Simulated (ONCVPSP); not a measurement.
## Pseudopotential generation for chromium: ONCV, PBEsol, scalar-relativistic.

ONCVPSP 4.0.1 was run on this input:

```
# ATOM AND REFERENCE CONFIGURATION
# atsym  z   nc   nv     iexc    psfile
  Cr 24.00    5    2  -116133      upf
#
#   n    l    f
    1    0    2.00
    2    0    2.00
    2    1    6.00
    3    0    2.00
    3    1    6.00
    3    2    5.00
    4    0    1.00
#
# PSEUDOPOTENTIAL AND OPTIMIZATION
# lmax
    2
#
#   l,   rc,      ep,       ncon, nbas, qcut
    0    2.90    0.00    3    8    2.90
    1    2.15    0.06    5    9    3.50
    2    1.50    0.00    4    9   10.70
#
# LOCAL POTENTIAL
# lloc, lpopt,  rc(5),   dvloc0
    4    3    1.50    0.00
#
# VANDERBILT-KLEINMAN-BYLANDER PROJECTORs
# l, nproj, debl
    0    3    1.70
    1    2    2.30
    2    2    3.20
#
# MODEL CORE CHARGE
# icmod, fcfact, rcfact
    0    0.00    0.00
#
# LOG DERIVATIVE ANALYSIS
# epsh1, epsh2, depsh
   -2.00    5.00    0.02
#
# OUTPUT GRID
# rlmax, drl
    6.00    0.01
#
# TEST CONFIGURATIONS
# ncnf
    4
# nvcnf
#   n    l    f
    2
    3    2    5.00
    4    0    0.00
#
    2
    3    2    4.00
    4    0    0.00
#
    2
    3    2    3.00
    4    0    0.00
#
    2
    3    2    4.00
    4    0    1.00
#
```

Command:

```bash
oncvpsp.x < Cr.dat > Cr.out
```

Resulting log (shortened: citation, most of the input echo, consistency checks and plot data are left out):

```
ONCVPSP  (Optimized Norm-Conservinng Vanderbilt PSeudopotential)
scalar-relativistic version 4.0.1

#   n    l    f        energy (Ha)
    1    0    2.00    -2.1587840E+02
    2    0    2.00    -2.4487458E+01
    2    1    6.00    -2.0590186E+01
    3    0    2.00    -2.7110480E+00
    3    1    6.00    -1.6661127E+00
    3    2    5.00    -1.0763331E-01
    4    0    1.00    -1.4758633E-01

Reference configufation results
  iterations    33
  all-electron total energy (Ha)   -1.04945291D+03

Begin loop to  construct optimized pseudo wave functions
and semi-local pseudopoentials for all angular momenta

   Wellstate for l =  0  n =  6
     eigenvalue =   1.5524
     asymptotic potential =   2.0524
     half-point radius =  4.9846

   Wellstate for l =  0  n =  7
     eigenvalue =   3.2524
     asymptotic potential =   3.7524
     half-point radius =  4.6535

Calculating optimized projector #   1

 for l=   0

    Fraction of norm inside rc  0.400535
    Optimizing pswf for qcut=   2.90 a_B^-1,  ecut=   4.21 Ha
    Residual kinetic energy error=  2.59D-05 Ha

    Energy error per electron        Cutoff
         Ha          eV             Ha
         0.01000     0.27211        1.46
         0.00100     0.02721        2.70
         0.00010     0.00272        3.74
         0.00001     0.00027        8.47

Calculating optimized projector #   2

 for l=   0

    Fraction of norm inside rc  0.197681
    Optimizing pswf for qcut=   2.90 a_B^-1,  ecut=   4.21 Ha
    Residual kinetic energy error=  2.24D-03 Ha

    Energy error per electron        Cutoff
         Ha          eV             Ha
         0.01000     0.27211        3.68
         0.00100     0.02721        4.46
         0.00010     0.00272       12.76
         0.00001     0.00027       30.11

Calculating optimized projector #   3

 for l=   0

    Fraction of norm inside rc  0.208872
    Optimizing pswf for qcut=   2.90 a_B^-1,  ecut=   4.21 Ha
    Residual kinetic energy error=  2.09D-01 Ha

    Energy error per electron        Cutoff
         Ha          eV             Ha
         0.01000     0.27211        8.67
         0.00100     0.02721       32.76
         0.00010     0.00272       40.51
         0.00001     0.00027       71.04

   Wellstate for l =  1  n =  4
     eigenvalue =   0.0600
     asymptotic potential =   0.5600
     half-point radius =  5.4944

   Wellstate for l =  1  n =  6
     eigenvalue =   2.3600
     asymptotic potential =   2.8600
     half-point radius =  4.2724

Calculating optimized projector #   1

 for l=   1

    Fraction of norm inside rc  0.116390
    Optimizing pswf for qcut=   3.50 a_B^-1,  ecut=   6.14 Ha
    Residual kinetic energy error=  7.71D-03 Ha

    Energy error per electron        Cutoff
         Ha          eV             Ha
         0.01000     0.27211        4.62
         0.00100     0.02721       45.56
         0.00010     0.00272       55.98
         0.00001     0.00027       62.48

Calculating optimized projector #   2

 for l=   1

    Fraction of norm inside rc  0.154373
    Optimizing pswf for qcut=   3.50 a_B^-1,  ecut=   6.14 Ha
    Residual kinetic energy error=  1.56D-01 Ha

    Energy error per electron        Cutoff
         Ha          eV             Ha
         0.01000     0.27211       14.65
         0.00100     0.02721       63.88
         0.00010     0.00272       73.80
         0.00001     0.00027       81.79

   Wellstate for l =  2  n =  5
     eigenvalue =   3.0924
     asymptotic potential =   3.5924
     half-point radius =  2.9090

Calculating optimized projector #   1

 for l=   2

    Fraction of norm inside rc  0.618274
    Optimizing pswf for qcut=  10.70 a_B^-1,  ecut=  57.26 Ha
    Residual kinetic energy error=  7.03D-06 Ha

    Energy error per electron        Cutoff
         Ha          eV             Ha
         0.01000     0.27211       34.54
         0.00100     0.02721       42.03
         0.00010     0.00272       47.95
         0.00001     0.00027       54.40

Calculating optimized projector #   2

 for l=   2

    Fraction of norm inside rc  0.136570
    Optimizing pswf for qcut=  10.70 a_B^-1,  ecut=  57.26 Ha
    Residual kinetic energy error=  1.51D-05 Ha

    Energy error per electron        Cutoff
         Ha          eV             Ha
         0.01000     0.27211       38.44
         0.00100     0.02721       46.49
         0.00010     0.00272       52.52
         0.00001     0.00027       60.57

Construct Vanderbilt / Kleinmman-Bylander projectors

B matrix Hermiticity error, ll=   0
   1   2   -4.9279E-05
   1   3    5.3758E-05
   2   3    8.6050E-05

  Orthonormal projector coefficients  7.6621E+00  2.4509E+00  3.6109E-01

B matrix Hermiticity error, ll=   1
   1   2   -7.4498E-05

  Orthonormal projector coefficients -6.6515E+00  2.4348E+00

B matrix Hermiticity error, ll=   2
   1   2   -2.1504E-04

  Orthonormal projector coefficients -1.0666E+01 -2.8006E+00

Pseudoatom total energy   -9.595839

Diagnostic tests using Vanderbilt-Kleinman-Bylander pseudopotentials
  1 or more projectors used as specified by nproj input data

   l    rcore       rmatch      e in        delta e   norm test  slope test

   0   2.9024222   2.9905460  -0.1475863   0.0000101   1.0000430   1.0004545
   0   2.9024222   2.9905460   1.5524137   0.0000668   1.0001043   1.0001043
   0   2.9024222   2.9905460   3.2524137  -0.0001324   1.0016234   1.0016234

   1   2.1520956   2.2174378   0.0600000   0.0000030   1.0002255   1.0002255
run_diag: lschvkbbe ERROR   2   2   1  60  2.36000000E+00  2.07400000E+00
   1   2.1520956   2.2174378   2.3600000  -0.2860000   0.1081279   0.3427335

   2   1.5030821   1.5487190  -0.1076333  -0.0000004   1.0000573   1.0000579
   2   1.5030821   1.5487190   3.0923667   0.0000748   1.0001332   1.0001332

 Testing for bound ghosts
   n   l    E NL Schr. Eq   E Basis Diag.   E Cutoff

   1   0       -0.147576       -0.145761     41.21

       1                       -0.950784     84.56  WARNING - GHOST(-)
   2   1       -0.035048        0.020759     84.56

   3   2       -0.107634       -0.097024    196.03

 Testing for highly-localized positive-energy ghosts
       l    <radius>/rc     E Basis Diag.   E Cutoff

       0        0.207395        3.318784     41.21  WARNING - GHOST(+)

Test configuration 0

   n   l     f        eae           eps        diff
   1   0  2.0000 -215.87840031
   2   0  2.0000  -24.48745793
   2   1  6.0000  -20.59018604
   3   0  2.0000   -2.71104803
   3   1  6.0000   -1.66611275
   3   2  5.0000   -0.10763331   -0.10763368   -3.67D-07
   4   0  1.0000   -0.14758633   -0.14757628    1.01D-05

    Total energies and differences
      AE_ref= -1.04945291D+03  AE_tst= -1.04945291D+03  dif=  0.00D+00
      PS_ref= -9.59583854D+00  PS_tst= -9.59583854D+00  dif= -7.82D-14
      PSP excitation error=  7.82D-14

Test configuration 1

   n   l     f        eae           eps        diff
   1   0  2.0000 -216.13529361
   2   0  2.0000  -24.73424801
   2   1  6.0000  -20.83786298
   3   0  2.0000   -2.96636522
   3   1  6.0000   -1.92297685
   3   2  5.0000   -0.36175879   -0.35991111    1.85D-03

    Total energies and differences
      AE_ref= -1.04945291D+03  AE_tst= -1.04920031D+03  dif=  2.53D-01
      PS_ref= -9.59583854D+00  PS_tst= -9.34305744D+00  dif=  2.53D-01
      PSP excitation error= -1.78D-04

Test configuration 2

   n   l     f        eae           eps        diff
   1   0  2.0000 -216.65984857
   2   0  2.0000  -25.27416270
   2   1  6.0000  -21.37622588
   3   0  2.0000   -3.48680026
   3   1  6.0000   -2.43692961
   3   2  4.0000   -0.83838043   -0.83933910   -9.59D-04

    Total energies and differences
      AE_ref= -1.04945291D+03  AE_tst= -1.04861178D+03  dif=  8.41D-01
      PS_ref= -9.59583854D+00  PS_tst= -8.75584587D+00  dif=  8.40D-01
      PSP excitation error=  1.14D-03

Test configuration 3

psatom: WARNING lschvkbb convergence error n,l,iter=   3   2   3
ea(ii),et,emin,emax -1.076337E-01 -1.183971E-01 -1.183971E-01 -1.183971E-01
run_config: WARNING for fully non-local PS atom, stg. 1
 WARNING no output for configuration 4

Test configuration 4

   n   l     f        eae           eps        diff
   1   0  2.0000 -216.31524157
   2   0  2.0000  -24.93930943
   2   1  6.0000  -21.04054921
   3   0  2.0000   -3.14822883
   3   1  6.0000   -2.09837326
   3   2  4.0000   -0.50822953   -0.51244221   -4.21D-03
   4   0  1.0000   -0.41918029   -0.41812784    1.05D-03

    Total energies and differences
      AE_ref= -1.04945291D+03  AE_tst= -1.04915854D+03  dif=  2.94D-01
      PS_ref= -9.59583854D+00  PS_tst= -9.30006731D+00  dif=  2.96D-01
      PSP excitation error= -1.39D-03
```

Note: ghosts flagged at negative energy: p at -25.9 eV; GHOST(+) flagged for s at 90.3 eV. A true bound ghost makes a file unfit for plane-wave use.

The run took about 4.8 s on one core of a shared server CPU.
